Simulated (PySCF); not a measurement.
SMILES c1ccc(CCC(F)(F)F)cc1 (GFN2-xTB optimised geometry):

```
21

F     -3.078    -2.601    -0.950
C     -1.881    -2.675    -1.554
F     -2.119    -3.058    -2.819
F     -1.224    -3.688    -0.969
C     -1.116    -1.370    -1.489
C     -0.857    -0.953    -0.035
C     -0.094     0.342     0.000
C     -0.767     1.557    -0.005
C     -0.065     2.750    -0.005
C      1.319     2.741    -0.003
C      1.998     1.534     0.000
C      1.295     0.342     0.000
H     -0.174    -1.510    -2.023
H     -1.705    -0.612    -2.008
H     -0.287    -1.738     0.466
H     -1.814    -0.839     0.479
H     -1.848     1.568    -0.003
H     -0.600     3.688    -0.005
H      1.867     3.671    -0.002
H      3.078     1.521     0.004
H      1.828    -0.597     0.006
```

Calculation: B3LYP/def2-SVP in PySCF.

Q: What are the frontier orbital energies and the dipole moment?

A: HOMO-2 -9.44 eV, HOMO-1 -7.21 eV, HOMO -7.00 eV, LUMO -0.41 eV, LUMO+1 -0.37 eV; dipole moment 2.27 D.

On the same geometry PySCF 2.14.0 with PBE/def2-SVP gives HOMO-2 -8.13 eV, HOMO-1 -6.43 eV, HOMO -6.22 eV, LUMO -1.15 eV, LUMO+1 -1.11 eV; dipole moment 2.04 D.

Meta-Löwdin charges at B3LYP/def2-SVP: F1 -0.27, C2 0.76, F3 -0.27, F4 -0.27, C5 -0.19, C6 -0.17, C7 0.02, C8 -0.12, C9 -0.10, C10 -0.10, C11 -0.10, C12 -0.12, H13 0.11, H14 0.11, H15 0.10, H16 0.10, H17 0.10, H18 0.10, H19 0.10, H20 0.10, H21 0.10.
